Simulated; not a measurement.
The numbers below are computed, except where a source is named.
All-electron atom: the radon ion Rn3+ in [Xe] 4f14 5d10 6s1.5 6p3.5 (fractional occupations, a model configuration).

Code: a radial shooting solver on a logarithmic mesh with Libxc functionals. Model: scalar-relativistic Kohn-Sham, B86b exchange with PBE correlation, spin-polarised, spherical densities, finite nucleus; open shells are filled with parallel spins first (spin-orbit coupling, left out, can overturn this in heavy ions); Fermi nuclear charge, rms radius 5.6915 fm.

Energy parts (eV):
part                       energy
total                  -640730.96
kinetic                 734198.47
electron-nucleus      -1604383.89
Hartree                 240883.19
exchange-correlation    -11428.73

Orbitals (lengths in bohr, moments of r in powers of bohr; <r^-3> diverges for s and p1/2):
| orbital | occ. | eigenvalue (eV) | <r^-3> | <r^4> | <r> |
|---|---|---|---|---|---|
| 1s up | 1 | -98592.14 | - | 2.784e-07 | 0.01504 |
| 1s down | 1 | -98592.05 | - | 2.784e-07 | 0.01504 |
| 2s up | 1 | -17981.72 | - | 0.00003935 | 0.06326 |
| 2s down | 1 | -17981.68 | - | 0.00003935 | 0.06326 |
| 2p up | 3 | -15259.22 | 35850 | 0.00003375 | 0.05800 |
| 2p down | 3 | -15259.16 | 35850 | 0.00003375 | 0.05800 |
| 3s up | 1 | -4434.755 | - | 0.001399 | 0.1632 |
| 3s down | 1 | -4434.699 | - | 0.001399 | 0.1632 |
| 3p up | 3 | -3664.479 | 8470 | 0.001598 | 0.1660 |
| 3p down | 3 | -3664.417 | 8470 | 0.001598 | 0.1660 |
| 3d up | 5 | -2924.694 | 995.2 | 0.001228 | 0.1506 |
| 3d down | 5 | -2924.637 | 995.2 | 0.001228 | 0.1506 |
| 4s up | 1 | -1081.935 | - | 0.02955 | 0.3567 |
| 4s down | 1 | -1081.841 | - | 0.02955 | 0.3567 |
| 4p up | 3 | -829.6058 | 2141 | 0.04009 | 0.3816 |
| 4p down | 3 | -829.5053 | 2141 | 0.04008 | 0.3816 |
| 4d up | 5 | -551.8311 | 225.4 | 0.05223 | 0.3987 |
| 4d down | 5 | -551.7178 | 225.5 | 0.05221 | 0.3987 |
| 4f up | 7 | -249.1139 | 47.99 | 0.07183 | 0.4071 |
| 4f down | 7 | -248.9897 | 48.01 | 0.07175 | 0.4070 |
| 5s up | 1 | -233.7189 | - | 0.6196 | 0.7687 |
| 5s down | 1 | -233.4581 | - | 0.6182 | 0.7686 |
| 5p up | 3 | -160.0246 | 446.2 | 1.053 | 0.8701 |
| 5p down | 3 | -159.7427 | 446.7 | 1.043 | 0.8690 |
| 5d up | 5 | -78.3621 | 34.68 | 2.708 | 1.072 |
| 5d down | 5 | -77.7719 | 35.15 | 2.598 | 1.063 |
| 6s up | 1 | -52.4027 | - | 17.52 | 1.774 |
| 6s down | 0.5 | -50.0989 | - | 17.36 | 1.764 |
| 6p up | 3 | -36.0316 | 66.62 | 37.79 | 2.142 |
| 6p down | 0.5 | -33.5409 | 66.36 | 39.88 | 2.159 |
| 7s up | 0 | -18.8213 | - | 336.4 | 3.755 |
| 7s down | 0 | -17.7229 | - | 373.6 | 3.851 |
| 5f up | 0 | -15.8676 | 1.424 | 84.97 | 2.349 |
| 5f down | 0 | -13.9537 | 1.443 | 108.4 | 2.437 |

The highest occupied level is 6p down at -33.541 eV. The spin density at the nucleus is 301.3 e/bohr^3 (1s -0.8, 2s 0.9, 3s 0.8, 4s 0.3, 5s 1.1, 6s 298.9). The electron density at the nucleus is 4.095e+06 e/bohr^3 (large components only).

Run time: the run behind this needed 0.35 s of wall time on one thread (processor not recorded).
